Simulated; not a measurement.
A set of 12 reactions (isomerisation), with CCSD(T)/CBS values in kJ/mol:

```json
{"reaction": "`FC1=CO[SiH2][SiH2]1` → `FC1=C[SiH2]O[SiH2]1`", "ΔE": "-210.0"}
{"reaction": "`CC(C)=CC(C)C` → `C=C(C)CC(C)C`", "ΔE": "7.3"}
{"reaction": "`CCC(/C=C/NC)=N/C` → `C/N=C(C)/C=C(/C)NC`", "ΔE": "-40.4"}
{"reaction": "`CC(C)OCC1CO1` → `CCC(C)C(=O)OC`", "ΔE": "-194.6"}
{"reaction": "`CS[SiH2]N` → `NC([SiH3])S`", "ΔE": "194.9"}
{"reaction": "`C[SiH][SiH3]`• → `[SiH2]C[SiH3]`•", "ΔE": "10.8"}
{"reaction": "`C[Si](C)(F)Cl` → `FC[SiH2]CCl`", "ΔE": "454.3"}
{"reaction": "`CS[SiH2]N` → `C[SiH](N)S`", "ΔE": "-59.9"}
{"reaction": "`FC(F)C#CC(F)F` → `F/C=C(/F)C=C(F)F`", "ΔE": "-34.4"}
{"reaction": "`S/C=[CH]\\[GeH3]` → `C[CH2][Ge][SH]`", "ΔE": "-133.1"}
{"reaction": "`ClC1C[SiH2]O1` → `Cl[SiH]1CCO1`", "ΔE": "-158.3"}
{"reaction": "`C[SiH]1NC1(F)F` → `F[Si]1(F)CCN1`", "ΔE": "-482.2"}
```

Computed with an electronic-structure code on PBE0-D4/def2-TZVP structures; ΔE is electronic, products minus reactants. CBS: MP2 limit from def2 TZ/QZ plus the TZ coupled-cluster correction, frozen cores. Double bonds are as drawn, so ΔE can hold a change between cis and trans. DFT in def2-TZVPP. B3LYP here is the variant with VWN-RPA as its local correlation; programs differ in this. Open shells (•) are unrestricted, without spin–orbit coupling. For Ge outer-core shells are correlated without core-valence functions, which leaves a few kJ/mol of doubt a bond. Scalar relativity is left out up to krypton. Each species was taken in one conformer, which may not be the lowest.

(1) Give the mean, mean absolute and largest difference (level minus CCSD(T)/CBS, kJ/mol) for: r2SCAN-D4, ωB97X-V, ωB97M-V, B2PLYP, PBE, PBE0, B3LYP, MP2/def2-TZVPP, SCS-MP2/def2-TZVPP, CCSD/def2-TZVPP, CCSD(T)/def2-TZVPP, HF/def2-QZVPP, HF/CBS(def2), MP2/CBS(def2). (An estimate is asked.)

The largest T1 diagnostic in the set is 0.015, for `FC1=CO[SiH2][SiH2]1` (customary mark 0.02).

CCSD(T)/CBS is a level of theory with its own doubt, and the functionals carry their triple-zeta basis error, so these figures describe this set and don't rank the functionals.

Answers

(1) The calculation gave: 
```json
{"level": "r2SCAN-D4", "mean": "1.5", "mean absolute": "9.0", "largest": "31.5"}
{"level": "ωB97X-V", "mean": "1.9", "mean absolute": "7.3", "largest": "26.5"}
{"level": "ωB97M-V", "mean": "-0.5", "mean absolute": "4.5", "largest": "21.7"}
{"level": "B2PLYP", "mean": "0.8", "mean absolute": "3.8", "largest": "13.7"}
{"level": "PBE", "mean": "4.4", "mean absolute": "18.0", "largest": "58.3"}
{"level": "PBE0", "mean": "2.8", "mean absolute": "11.4", "largest": "35.4"}
{"level": "B3LYP", "mean": "1.4", "mean absolute": "9.1", "largest": "30.6"}
{"level": "MP2/def2-TZVPP", "mean": "0.2", "mean absolute": "6.8", "largest": "13.4"}
{"level": "SCS-MP2/def2-TZVPP", "mean": "1.0", "mean absolute": "5.3", "largest": "15.8"}
{"level": "CCSD/def2-TZVPP", "mean": "0.8", "mean absolute": "2.8", "largest": "10.3"}
{"level": "CCSD(T)/def2-TZVPP", "mean": "1.0", "mean absolute": "3.4", "largest": "12.2"}
{"level": "HF/def2-QZVPP", "mean": "-0.3", "mean absolute": "9.8", "largest": "18.8"}
{"level": "HF/CBS(def2)", "mean": "-0.3", "mean absolute": "9.9", "largest": "18.8"}
{"level": "MP2/CBS(def2)", "mean": "-0.8", "mean absolute": "7.5", "largest": "18.5"}
```

Wall times of runs on species here (10 to 23 atoms): PBE0-D4/def2-TZVPP single point (23 runs), 1.1 to 8.5 s each on 2 to 8 threads, plus one NVIDIA H100 GPU for 6 of the runs; B97M-V/def2-TZVPP single point (20 runs), 2.5 to 17 s each on 2 to 8 threads, plus one NVIDIA H100 GPU for 6 of the runs; wB97X-V/def2-TZVPP single point (23 runs), 2.9 to 15 s each on 2 to 8 threads, plus one NVIDIA H100 GPU for 6 of the runs; MP2/def2-QZVPP single point (23 runs), 4.7 to 42 s each on 2 to 8 threads, plus one NVIDIA H100 GPU for 6 of the runs; PBE0-D4/def2-TZVP relaxation (23 runs), 6 to 53 s each on 2 to 8 threads, plus one NVIDIA H100 GPU for 6 of the runs; PBE0-D4/def2-TZVP vibrational analysis (14 runs), 32 s to 5.1 min each on 4 to 8 threads. They ran on various AMD EPYC, Arm Neoverse and Intel Xeon processors (where recorded). Some hosts and some GPUs were shared, so the times are rough. The program was a development build.
